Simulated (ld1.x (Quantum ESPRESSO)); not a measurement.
**Plane-wave convergence, RRKJ potential for Si (Z = 14)**

```
Element                 : silicon
Generator               : ld1.x (Quantum ESPRESSO) 7.5
Type                    : norm-conserving RRKJ (Kleinman–Bylander form)
Functional              : PBEsol
Relativity              : scalar-relativistic
Frozen core             : [Ne]
Valence charge          : 4
Reference configuration : 3s2 3p2
Partial waves           : 3p (bound): rc 1.45 bohr; 3d channel at 0.25 Ry: rc 1.45 bohr; 3s (bound): rc 1.85 bohr
Local potential         : the s channel
Core correction         : none
```

The pseudo-atom Hamiltonian at the reference potential is diagonalised in spherical Bessel functions j_l(qr) that vanish at 20 bohr, with q² up to the cutoff. All-electron valence levels (Ry): 3p -0.2982, 3s -0.7915.

Q: How do the lowest levels (Ry) of each channel move with the cutoff, and are there ghosts?

A:

```json
{"cutoff (Ry)": "8", "p #1": "-0.2830", "d #1": "0.0571", "d #2": "0.1363", "s #1": "-0.7623", "s #2": "-0.0204", "f #1": "0.1099", "f #2": "0.2358", "Σ f·Δε (mRy)": "88.7"}
{"cutoff (Ry)": "12", "p #1": "-0.2833", "d #1": "0.0570", "d #2": "0.1356", "s #1": "-0.7854", "s #2": "-0.0223", "f #1": "0.1099", "f #2": "0.2358", "Σ f·Δε (mRy)": "42.0"}
{"cutoff (Ry)": "18", "p #1": "-0.2835", "d #1": "0.0568", "d #2": "0.1349", "s #1": "-0.7884", "s #2": "-0.0226", "f #1": "0.1099", "f #2": "0.2358", "Σ f·Δε (mRy)": "35.5"}
{"cutoff (Ry)": "25", "p #1": "-0.2848", "d #1": "0.0568", "d #2": "0.1346", "s #1": "-0.7891", "s #2": "-0.0226", "f #1": "0.1099", "f #2": "0.2358", "Σ f·Δε (mRy)": "31.4"}
{"cutoff (Ry)": "40", "p #1": "-0.2934", "d #1": "0.0567", "d #2": "0.1342", "s #1": "-0.7913", "s #2": "-0.0228", "f #1": "0.1099", "f #2": "0.2358", "Σ f·Δε (mRy)": "9.9"}
{"cutoff (Ry)": "50", "p #1": "-0.2972", "d #1": "0.0567", "d #2": "0.1341", "s #1": "-0.7914", "s #2": "-0.0228", "f #1": "0.1099", "f #2": "0.2358", "Σ f·Δε (mRy)": "2.3"}
{"cutoff (Ry)": "60", "p #1": "-0.2980", "d #1": "0.0567", "d #2": "0.1341", "s #1": "-0.7914", "s #2": "-0.0228", "f #1": "0.1099", "f #2": "0.2358", "Σ f·Δε (mRy)": "0.4"}
{"cutoff (Ry)": "80", "p #1": "-0.2982", "d #1": "0.0567", "d #2": "0.1341", "s #1": "-0.7915", "s #2": "-0.0228", "f #1": "0.1099", "f #2": "0.2358", "Σ f·Δε (mRy)": "0.1"}
{"cutoff (Ry)": "400", "p #1": "-0.2982", "d #1": "0.0567", "d #2": "0.1341", "s #1": "-0.7915", "s #2": "-0.0228", "f #1": "0.1099", "f #2": "0.2358", "Σ f·Δε (mRy)": "0.0"}
```

Result: no extra level below or beside the all-electron valence levels (p, d, s, f tested); 10 mRy is reached at 40 Ry and 1 mRy at 60 Ry.

Time and hardware: the calculation behind this took 2.2 s of wall time on one thread (processor not recorded).
